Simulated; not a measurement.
The einsteinium ion Es4+, 95 electrons, occupied as [Rn] 5f9. All-electron calculation, scalar-relativistic Kohn-Sham, PBE, spin-unpolarised, spherical densities, finite nucleus; Fermi nuclear charge, rms radius 5.85 fm (estimated from 0.836 A^(1/3) + 0.57 fm). Program: a radial shooting solver on a logarithmic mesh with Libxc functionals.

Local quantities along the radius. ELF = 1/(1 + alpha^2) is the electron localisation function; alpha = (tau - tau_W)/tau_unif compares the Pauli kinetic energy density with that of the uniform gas. tau is taken from the large components.

```
   r/bohr * ELF (the largest magnitude, 1, reaches the edge; | marks zero)
0.0005846 |                                                      *
0.0006751 |                                                      *
0.0007859 |                                                      *
0.0009077 |                                                      *
 0.001048 |                                                      *
 0.001211 |                                                      *
 0.001398 |                                                      *
 0.001615 |                                                      *
  0.00188 |                                                      *
 0.002171 |                                                      *
 0.002507 |                                                      *
 0.002895 |                                                      *
 0.003344 |                                                      *
 0.003862 |                                                      *
 0.004496 |                                                      *
 0.005192 |                                                     *
 0.005996 |                                                     *
 0.006925 |                                                   *
 0.007997 |                                                 *
 0.009236 |                                            *
  0.01075 |                                     *
  0.01242 |                            *
  0.01434 |                     *
  0.01656 |                  *
  0.01913 |                  *
  0.02227 |                        *
  0.02572 |                               *
   0.0297 |                                     *
   0.0343 |                                        *
  0.03961 |                                        *
  0.04575 |                                   *
  0.05326 |                           *
  0.06151 |                    *
  0.07103 |                   *
  0.08203 |                        *
  0.09474 |                                 *
   0.1094 |                                     *
   0.1274 |                                    *
   0.1471 |                           *
   0.1699 |                 *
   0.1962 |                  *
   0.2266 |                             *
   0.2638 |                                     *
   0.3046 |                                      *
   0.3518 |                               *
   0.4063 |                   *
   0.4692 |                *
   0.5419 |                        *
   0.6309 |                                 *
   0.7286 |                                 *
   0.8415 |                            *
   0.9718 |                       *
    1.122 |                       *
    1.296 |                           *
    1.509 |                              *
    1.743 |                             *
    2.012 |                       *
    2.324 |             *
    2.684 |    *
      3.1 |*
    3.609 *
    4.168 *
    4.813 *
```

On this mesh the ELF has minima near r = 0.017, 0.071, 0.17, 0.47, 0.97 bohr, which separate the shells, and maxima near 0.034 (0.74), 0.11 (0.70), 0.30 (0.70), 0.63 (0.62), 1.5 (0.56).

Timing: the run behind this needed 0.23 s of wall time on one thread of Arm Neoverse N1. The host was shared, so the time is rough.
